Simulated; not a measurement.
Removal energies from the rutherfordium ion Rf24+, [Hg], by Delta-SCF beside the eigenvalue of the level emptied. All-electron calculation, Dirac Kohn-Sham, BLYP, spin-unpolarised, spherical densities, finite nucleus; Fermi nuclear charge, rms radius of each element as measured or else 0.836 A^(1/3) + 0.57 fm. Program: a radial shooting solver on a logarithmic mesh with Libxc functionals. Sub-shells are occupied by j as written (lower j first in brackets).

removed from                             final configuration  Delta-SCF (eV)  -eigenvalue (eV)
6s1/2                                     [Xe] 4f14 5d10 6s1          572.93            560.58
5d5/2                       [Xe] 4f14 5d(3/2: 4, 5/2: 5) 6s2          733.59            716.19
5d3/2                       [Xe] 4f14 5d(3/2: 3, 5/2: 6) 6s2          756.60            738.76
5p3/2         [Kr] 4d10 4f14 5s2 5p(1/2: 2, 3/2: 3) 5d10 6s2          891.44            872.89

Run times: 5 timed runs behind this took 0.21 s of wall time each, on one thread (processor not recorded).
